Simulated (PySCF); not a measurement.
**Frontier levels across methods**

CH7O2PSi2.
Geometry (PBE0-D3(BJ)/def2-SVP, Å), atoms numbered from 1 in this order:
```xyz
13
CH7O2PSi2 angstrom
O      1.1331    0.9526    1.2869
C      1.6850    0.2653    0.4634
O      3.0087    0.2973    0.2713
Si     0.7432   -0.9734   -0.6884
Si    -1.5132   -0.6912   -0.1347
P     -2.0358    1.4735   -0.5544
H      3.3702    0.9484    0.8991
H      1.2612   -2.3488   -0.4182
H      1.0386   -0.6138   -2.1080
H     -2.3492   -1.5587   -1.0223
H     -1.7304   -1.1120    1.2837
H     -1.3156    1.9350    0.5882
H     -3.2909    1.4101    0.1268
```

Basis pcSseg-1 throughout (PySCF), one geometry. The structure is a single PBE0-D3(BJ)/def2-SVP conformer in the gas phase; no vibrational or solvent corrections.

Problem. How do the orbital energies, the gap and the dipole change with the method?

Solution. 
| method | kind | HOMO (eV) | LUMO (eV) | gap (eV) | μ (D) | SCF cycles |
| --- | --- | --- | --- | --- | --- | --- |
| BLYP | GGA | -6.28 | -1.72 | 4.55 | 1.02 | 15 |
| B97-D | GGA | -6.41 | -1.79 | 4.62 | 1.07 | 15 |
| OPBE | GGA | -6.41 | -1.77 | 4.64 | 1.15 | 16 |
| PBE | GGA | -6.44 | -1.88 | 4.56 | 1.08 | 15 |
| KT3 | GGA | -6.52 | -1.82 | 4.70 | 1.00 | 16 |
| KT2 | GGA | -6.53 | -1.87 | 4.65 | 1.00 | 15 |
| LDA | LDA | -6.53 | -2.12 | 4.41 | 1.11 | 15 |
| BP86 | GGA | -6.55 | -1.98 | 4.57 | 1.09 | 15 |
| B3LYP | global hybrid | -7.36 | -1.11 | 6.25 | 1.07 | 13 |
| B97-2 | global hybrid | -7.36 | -0.96 | 6.40 | 1.12 | 14 |
| PBE0 | global hybrid | -7.60 | -0.91 | 6.69 | 1.13 | 13 |
| mPW1PW91 | global hybrid | -7.62 | -0.93 | 6.70 | 1.13 | 13 |
| BHandHLYP | global hybrid | -8.56 | 0.17 | 8.74 | 1.16 | 13 |
| CAM-B3LYP | range-separated hybrid | -8.83 | 0.28 | 9.12 | 1.14 | 13 |
| wB97X-D | range-separated hybrid | -9.43 | 0.88 | 10.31 | 1.22 | 14 |
| HF | Hartree–Fock | -10.11 | 2.65 | 12.76 | 1.34 | 11 |
| LC-wPBE | range-separated hybrid | -10.20 | 1.41 | 11.61 | 1.26 | 14 |

The HOMO spans 3.92 eV, from BLYP down to LC-wPBE, and the gap runs from 4.41 eV (LDA) to 12.76 eV (HF). Over the methods BLYP (0 %), B97-D (0 %), OPBE (0 %), PBE (0 %), KT3 (0 %), KT2 (0 %), LDA (0 %), BP86 (0 %), B3LYP (20 %), B97-2 (21 %), PBE0 (25 %), mPW1PW91 (25 %), BHandHLYP (50 %), HF (100 %), a straight line through the gap against the share of exact exchange rises by 0.82 eV for each 10 % (correlation coefficient 0.999). The dipole ranges from 1.00 D (KT2) to 1.34 D (HF). This basis has no diffuse functions.

Timing: 16 timed runs behind this (inputs of 13 atoms) needed 8.1 to 29 s of wall time each (median 21 s), on one thread of Arm Neoverse V1 or Arm Neoverse V2. Of these: HF/pcSseg-1 NMR shielding, 8.1 s; mPW1PW91/pcSseg-1 NMR shielding, 17 s; BLYP/pcSseg-1 NMR shielding, 21 s; BP86/pcSseg-1 NMR shielding, 21 s; wB97X-D/pcSseg-1 NMR shielding, 23 s; LC-wPBE/pcSseg-1 NMR shielding, 29 s. The times give a sense of scale, and aren't a controlled comparison. The hosts were shared with other jobs.
